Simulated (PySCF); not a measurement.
**A computed series [M(Cp)]+**

Computed with PySCF 2.14.0, PBE0, def2-SVP on the ligands, density fitting, scalar-relativistic core potentials, no spin-orbit coupling, vacuum. Each member is relaxed from one template within its symmetry. Distances are means of the shortest metal–ligand contacts, charges and spins Mulliken's; removal energies are rigid, with the ligand's formal charge and no counterpoise, so too large; for an anion taken off a cation in vacuum most of it is the attraction of opposite charges, and multiply charged cations can part far more cheaply with an electron moved from ligand to metal. lcecp potentials hold a fixed number of 4f electrons in the core, out of states, spins and gaps. Ligands: Cp cyclopentadienyl.

**Question.** Order these by the M–Cp distance, lowest first.
A. Gd, lcecp-0-SVP with ECP54
B. Ce, lcecp-0-SVP with ECP48
C. Tm, lcecp-0-SVP with ECP59
D. Hg, def2-SVP with ECP60
E. Sm, lcecp-0-SVP with ECP52

**Answer.** D (2.271), C (2.635), A (2.691), E (2.717), B (2.788).

**Question.** What else do they give?

**Answer.** 
```csv
metal,basis on the metal,point group,M–Cp (Å),charge on M (e),removal of one Cp (eV),"strongest infrared band, degenerate modes summed (cm⁻¹)",unstable modes (below −25 cm⁻¹)
Ce,lcecp-0-SVP with ECP48,C5v,2.788,1.14,13.01,804,0
Sm,lcecp-0-SVP with ECP52,C5v,2.717,1.09,13.30,804,0
Gd,lcecp-0-SVP with ECP54,C5v,2.691,1.09,13.39,805,0
Tm,lcecp-0-SVP with ECP59,C5v,2.635,1.03,13.60,805,0
Hg,def2-SVP with ECP60,Cs,2.271,0.59,20.53,–,0
```

From Ce to Tm the M–Cp distance shrinks by 0.15 Å, the lanthanide contraction, and the energy to remove one Cp rises by 0.59 eV.

Moved off a saddle point of the template and relaxed again: Hg. One start shape was tried for each, so a minimum needn't be the lowest isomer. Oxidation states forced by the potential, rare, strongly oxidising or of another configuration in reality: [Ce(Cp)]+, [Gd(Cp)]+.

Run times: 20 timed runs behind this (inputs of 11 atoms) took 0.1 s to 2.6 min of wall time each (median 42 s), on 2 threads of various AMD EPYC, Arm Neoverse and Intel Xeon processors. The hosts were shared, so the times are rough.
